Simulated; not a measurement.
Isomers of CH₄FOSi, relaxed with PBE0-D4/def2-TZVP; electronic energies, one conformer each and not always the lowest. Functionals use def2-TZVPP; CBS adds triple-zeta CCSD(T) − MP2 to the MP2 limit of def2-TZVPP and def2-QZVPP.

(1) Order them by energy at frozen-core CCSD(T)/CBS, lowest first. (Estimate.)
A. `[CH2][SiH](O)F`•
B. `C[SiH]([O])F`•
C. `C[Si](O)F`•

(2) How do B2PLYP, ωB97M-V, B3LYP, r2SCAN-D4 place them (kJ/mol, against `C[Si](O)F`•)? (Best estimate.)

Results:

(1) C (0.0 kJ/mol), A (32.3 kJ/mol), B (112.0 kJ/mol).

(2) The calculation gave: 
| isomer | B2PLYP | ωB97M-V | B3LYP | r2SCAN-D4 |
| --- | --- | --- | --- | --- |
| `[CH2][SiH](O)F`• | 34.9 | 31.8 | 36.0 | 36.9 |
| `C[SiH]([O])F`• | 106.8 | 98.1 | 97.5 | 103.4 |

B3LYP here is the variant with VWN-RPA as its local correlation; programs differ in this.

Wall time of a run on species here: CCSD(T)/def2-QZVPP single point, 73 s. It ran on one NVIDIA H100 GPU, with 2 threads of AMD EPYC 7R13. Shared host and GPU; development build.
